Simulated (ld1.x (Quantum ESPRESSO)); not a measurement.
PBE RRKJ dataset for lead, scalar-relativistic all-electron reference.

```json
{"Element": "Pb", "Generator": "ld1.x (Quantum ESPRESSO) 7.5", "Type": "norm-conserving RRKJ (Kleinman–Bylander form)", "Functional": "PBE", "Relativity": "scalar-relativistic", "Frozen core": "[Kr] 4d10 4f14", "Valence charge": "22", "Reference configuration": "5s2 5p6 5d10 6s2 6p1 (charge +1)", "Partial waves": "5s (bound): rc 0.90 bohr; 5d (bound): rc 1.45 bohr; 5p (bound): rc 1.45 bohr", "Local potential": "the p channel", "Core correction": "none"}
```

Occupied shells without a wave of their own: 6p, 6s. They enter only through the test configuration that unscreens the potential.

All-electron outer shells of the reference configuration (PBE, scalar-relativistic, ld1.x):

| shell | level (eV) | outermost node (bohr) | outermost maximum (bohr) |
| --- | --- | --- | --- |
| 5s | -151.86 | 0.45 | 0.79 |
| 4f | -140.60 | – | 0.35 |
| 5p | -93.54 | 0.49 | 0.88 |
| 5d | -28.85 | 0.52 | 1.07 |
| 6s | -19.23 | 1.01 | 1.95 |
| 6p | -9.86 | 1.18 | 2.50 |

Problem. Is a potential produced?

Solution. No. ld1.x (Quantum ESPRESSO) 7.5 stopped with "compute_chi: n is too large": the Bessel-function wave could not be built (negative determinant in compute_phi), and the routine for χ then failed on it.

Time and hardware: the run behind this lasted 0.14 s of wall time on one thread (processor not recorded).
